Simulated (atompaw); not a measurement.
**Pseudopotential generation for Si (Z = 14): PAW (atompaw), PBEsol, scalar-relativistic.**

Si, PAW, made with atompaw 4.2.0.5 (PBEsol, scalar-relativistic). Core [Ne], reference 3s2 3p2. Waves: 3s (bound): rc 1.85 bohr; 3s channel at 0.05 Ry: rc 1.85 bohr; 3p (bound): rc 1.80 bohr; 3p channel at 1.45 Ry: rc 1.80 bohr. Local part: troulliermartins scheme with l = 2 at 0 Ry, radius 1.60 bohr. Core correction: smooth core density matched at 1.25 bohr. Augmentation charge: sinc compensation charge, radius 1.80 bohr; PAW radius 1.85 bohr; waves and projectors: modrrkj vanderbiltortho.

All-electron outer shells of the reference configuration (PBEsol, scalar-relativistic, ld1.x):

| shell | level (eV) | outermost node (bohr) | outermost maximum (bohr) |
| --- | --- | --- | --- |
| 2s | -139.13 | 0.15 | 0.45 |
| 2p | -95.42 | – | 0.39 |
| 3s | -10.77 | 0.72 | 1.80 |
| 3p | -4.06 | 0.72 | 2.17 |

Q: Is a potential produced?

A: No. atompaw 4.2.0.5 stopped with "atompaw: The overlap operator has at least one negative eigenvalue!": the overlap operator built from these waves and projectors is not positive definite.

Run time: the atompaw run behind this lasted 1.2 s of wall time on one thread (processor not recorded).
